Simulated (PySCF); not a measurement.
Atoms are numbered as in `[CH3:1][C:2]([CH3:3])([CH3:4])[SiH2:5][PH3+:6]`. Each H is labelled by its parent atom.

Geometry: PBE0-D3(BJ)/def2-SVP; GIAO shifts from PySCF, gas phase, non-relativistic, averaged over equivalent atoms.

At PBE0/6-31G (90 basis functions, 11 s wall time on 1 thread of an Arm Neoverse V2, shared host):
```json
{"atoms": "C1/C3/C4", "δ (ppm)": "27.9"}
{"atoms": "C2", "δ (ppm)": "23.0"}
{"atoms": "Si5", "δ (ppm)": "9.9"}
{"atoms": "P6", "δ (ppm)": "-223.4"}
{"atoms": "H(Si5)", "δ (ppm)": "5.04"}
{"atoms": "H(P6)", "δ (ppm)": "4.24"}
{"atoms": "H(C1)/H(C3)/H(C4)", "δ (ppm)": "1.72"}
```

δ = σ(ref) − σ, references computed at the same level: TMS for 13C (σ = 199.54 ppm), 29Si (σ = 444.75 ppm), 1H (σ = 32.61 ppm); 31P (σ = 364.31 ppm) against H3PO4.

What do these become at PBE0/6-31G*?

Results:


```csv
atoms,δ at PBE0/6-31G*,change
C1/C3/C4,26.0,-1.9
C2,21.0,-2.0
Si5,-0.1,-10.0
P6,-136.0,+87.4
H(Si5),5.17,+0.13
H(P6),4.92,+0.68
H(C1)/H(C3)/H(C4),1.49,-0.23
```

Shifts are taken against calculated references (same method and geometry level): TMS for 13C (σ = 194.14 ppm) and 29Si (σ = 418.09 ppm) and 1H (σ = 31.96 ppm); H3PO4 for 31P (σ = 376.23 ppm).

The largest change is at P6 (phosphorus bonded to Si, 3 H). Cost: 120 basis functions, 15 s wall time on 1 thread of an Arm Neoverse V2, shared host.

Experimental scales use liquid or dissolved standards, which lie at an offset from isolated H3PO4.
